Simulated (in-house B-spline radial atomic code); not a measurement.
RPA and G0W0 for the rutherfordium ion Rf⁴⁺, [Rn] 5f14, as one setting changes: the share of exact exchange in the PBE hybrid start. A dash marks a level of low quasi-particle weight. Computed with a B-spline radial code for spherical atoms: all electrons, scalar-relativistic (spin-free one-electron X2C), finite nucleus, each spin shell either full or empty, empty states to l = 9 with an (l + 1/2)⁻⁴ tail; G0W0 by contour deformation at full frequency.

Without the two-electron picture change, the correlation of inner shells comes somewhat too large for so heavy an element.

```json
{"share of exact exchange in the PBE hybrid start": "0", "mean-field level (eV)": "-55.94", "G0W0 level (eV)": "5f -65.41", "RPA correlation (Eh)": "-9.8602"}
{"share of exact exchange in the PBE hybrid start": "0.1", "mean-field level (eV)": "-57.08", "G0W0 level (eV)": "5f -65.40", "RPA correlation (Eh)": "-9.7977"}
{"share of exact exchange in the PBE hybrid start": "0.2", "mean-field level (eV)": "-58.23", "G0W0 level (eV)": "5f -65.39", "RPA correlation (Eh)": "-9.7367"}
{"share of exact exchange in the PBE hybrid start": "0.3", "mean-field level (eV)": "-59.38", "G0W0 level (eV)": "5f -65.36", "RPA correlation (Eh)": "-9.6773"}
{"share of exact exchange in the PBE hybrid start": "0.4", "mean-field level (eV)": "-60.54", "G0W0 level (eV)": "5f -65.32", "RPA correlation (Eh)": "-9.6192"}
{"share of exact exchange in the PBE hybrid start": "0.5", "mean-field level (eV)": "?", "G0W0 level (eV)": "?", "RPA correlation (Eh)": "?"}
{"share of exact exchange in the PBE hybrid start": "0.6", "mean-field level (eV)": "-62.88", "G0W0 level (eV)": "5f -65.23", "RPA correlation (Eh)": "-9.5069"}
{"share of exact exchange in the PBE hybrid start": "0.7", "mean-field level (eV)": "-64.06", "G0W0 level (eV)": "5f -65.18", "RPA correlation (Eh)": "-9.4526"}
{"share of exact exchange in the PBE hybrid start": "0.8", "mean-field level (eV)": "-65.24", "G0W0 level (eV)": "5f -65.12", "RPA correlation (Eh)": "-9.3994"}
{"share of exact exchange in the PBE hybrid start": "0.9", "mean-field level (eV)": "?", "G0W0 level (eV)": "?", "RPA correlation (Eh)": "?"}
{"share of exact exchange in the PBE hybrid start": "1", "mean-field level (eV)": "-67.63", "G0W0 level (eV)": "5f -64.98", "RPA correlation (Eh)": "-9.2962"}
```

**Question.** What belongs in the row for 0.9?

**Answer.** mean-field level (eV): -66.43; G0W0 level (eV): 5f -65.05; RPA correlation (Eh): -9.3472.

**Question.** What belongs in the row for 0.5?

**Answer.** mean-field level (eV): -61.71; G0W0 level (eV): 5f -65.28; RPA correlation (Eh): -9.5624.

**Question.** At what share of exact exchange does G0W0 leave the highest level unchanged?

**Answer.** Near 0.79, where the shift changes sign (-1.120 eV at 0.7, +0.124 eV at 0.8).

Cost: 7 timed runs behind this took 5.2 to 5.8 s of wall time each (median 5.5 s), on one thread (processor not recorded).
